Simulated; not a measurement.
Problem. Name a neutral molecule of C, Cl, F, Si and H with HOMO energy (B3LYP/def2-TZVPP) between -9.55 and -9.25 eV and LUMO energy (B3LYP/def2-TZVPP) between -0.75 and -0.45 eV (PBE0-D4/def2-TZVP geometry).

Solution. `F[SiH](Cl)C(F)(F)F` (-9.38 eV, -0.53 eV). Other molecules can fit too; these were computed, each in one conformer that needn't be the lowest.

B3LYP here is the variant with VWN-RPA as its local correlation; programs differ in this.

Wall times of runs on this molecule (8 atoms): PBE0-D4/def2-TZVPP single point, 4.1 s; PBE0-D4/def2-TZVP vibrational analysis, 2.7 min. They ran on 4 threads (processor not recorded). The program was a development build.
